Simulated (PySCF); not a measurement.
Species: C₅H₈BBr.
Z-matrix (Å and degrees, GFN2-xTB geometry), rows numbered from 1:
```
Br
C   1  2.0059
C   2  1.4861  1  107.35
C   3  1.3392  2  122.72  1   -94.25
B   4  1.5440  3  120.75  2     4.52
C   5  1.5733  4  116.47  3   -10.04
C   2  1.5172  1  109.60  3  -124.06
H   2  1.0921  1  102.85  3   117.48
H   3  1.0843  2  115.30  1    83.33
H   4  1.0832  3  117.16  2  -179.83
H   5  1.1702  4  121.89  3   165.19
H   6  1.0914  5  113.51  4  -141.66
H   6  1.0975  5  106.29  4   103.26
H   7  1.0932  2  109.67  1   -55.66
H   7  1.0949  2  106.91  1  -172.26
```

The closed-shell ground state was solved at several levels (PySCF, density fitting, gas phase). The calculation is non-relativistic and has no spin–orbit coupling, an omission that weighs most on bromine.

| level | basis functions | HOMO (eV) | LUMO (eV) | gap (eV) | dipole (D) |
| --- | --- | --- | --- | --- | --- |
| B3LYP/pcJ-1 (pcSseg-1 on Br) | 283 | -7.38 | -2.30 | 5.08 | 1.89 |
| PBE0/pcSseg-1 | 183 | -7.68 | -2.15 | 5.53 | 1.92 |

(1) What might wB97X-D/def2-SVPD (225 basis functions) give for the same quantities?

(2) Over all these levels, which gives the widest orbital gap and which the narrowest?

(3) How far do the dipole and the HOMO energy spread over the levels?

Answers

(1) HOMO -9.53 eV, LUMO -0.39 eV, gap 9.14 eV, dipole 2.01 D.

(2) wB97X-D/def2-SVPD (range-separated hybrid) has the widest, 9.14 eV, and B3LYP/pcJ-1 (pcSseg-1 on Br) (global hybrid, 20 % exact exchange) the narrowest, 5.08 eV. Functional and basis both differ between the two, so the spread mixes both effects.

(3) The dipole runs from 1.89 to 2.01 D (mean 1.94 D) and the HOMO from -9.53 to -7.38 eV.

One conformer stands for the species.

Cost: 3 timed runs behind this (inputs of 15 atoms) took 54 s to 2.8 min of wall time each, on one thread of Arm Neoverse N1. For example: PBE0/pcSseg-1 NMR shielding, 54 s; TDDFT wB97X-D/def2-SVPD, 98 s. This isn't a like-for-like benchmark. The hosts were shared with other jobs, which can slow a run.
